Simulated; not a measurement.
Start from `[OH][GeH2][SiH](O)Cl` and change one atom or group to get `O[SiH](Cl)CCl`.

PBE0-D4/def2-TZVP geometries, multiplicity 1. Each molecule was computed in one conformer, which needn't be the lowest.

Scalar relativity is left out up to krypton.

```json
{"property": "size of the dipole moment (PBE/def2-TZVPP) / D", "`[OH][GeH2][SiH](O)Cl`": "2.64"}
{"property": "HOMO energy (ωB97M-V/def2-TZVPP) / eV", "`[OH][GeH2][SiH](O)Cl`": "-10.12"}
{"property": "LUMO energy (ωB97M-V/def2-TZVPP) / eV", "`[OH][GeH2][SiH](O)Cl`": "0.92"}
{"property": "LUMO energy (PBE0/def2-TZVPP) / eV", "`[OH][GeH2][SiH](O)Cl`": "-0.83"}
{"property": "HOMO energy (B3LYP/def2-TZVPP) / eV", "`[OH][GeH2][SiH](O)Cl`": "-7.85"}
{"property": "HOMO–LUMO gap (B3LYP/def2-TZVPP) / eV", "`[OH][GeH2][SiH](O)Cl`": "6.80"}
```

**Question.** Give the same properties after the change, and the shifts. (An estimate is asked.)

**Answer.** The calculation gave: 
| property | `O[SiH](Cl)CCl` | shift |
| --- | --- | --- |
| size of the dipole moment (PBE/def2-TZVPP) / D | 1.51 | -1.13 |
| HOMO energy (ωB97M-V/def2-TZVPP) / eV | -10.63 | -0.51 |
| LUMO energy (ωB97M-V/def2-TZVPP) / eV | 1.76 | 0.84 |
| LUMO energy (PBE0/def2-TZVPP) / eV | -0.17 | 0.66 |
| HOMO energy (B3LYP/def2-TZVPP) / eV | -8.16 | -0.31 |
| HOMO–LUMO gap (B3LYP/def2-TZVPP) / eV | 7.74 | 0.94 |

With PBE0 the HOMO falls by 0.34 eV and the LUMO rises by 0.66 eV, so the gap widens by about 1.00 eV. PBE moves the HOMO by -0.19 eV and ωB97M-V by -0.51 eV. Dipoles are sizes alone; their direction can turn.

B3LYP here is the variant with VWN-RPA as its local correlation; programs differ in this.

Positive LUMOs are unbound, so they and the gaps depend on the basis.

Wall times of runs on species here (9 to 10 atoms): PBE0-D4/def2-TZVPP single point (2 runs), 3.2 to 6 s each; B97M-V/def2-TZVPP single point, 8 s; wB97M-V/def2-TZVPP single point (2 runs), 11 to 19 s each; PBE0-D4/def2-TZVP relaxation (2 runs), 55 to 63 s each; PBE0-D4/def2-TZVP vibrational analysis, 2.5 min. They ran on 4 threads of Arm Neoverse N1 (where recorded). Some hosts were shared, and the program was a development build.
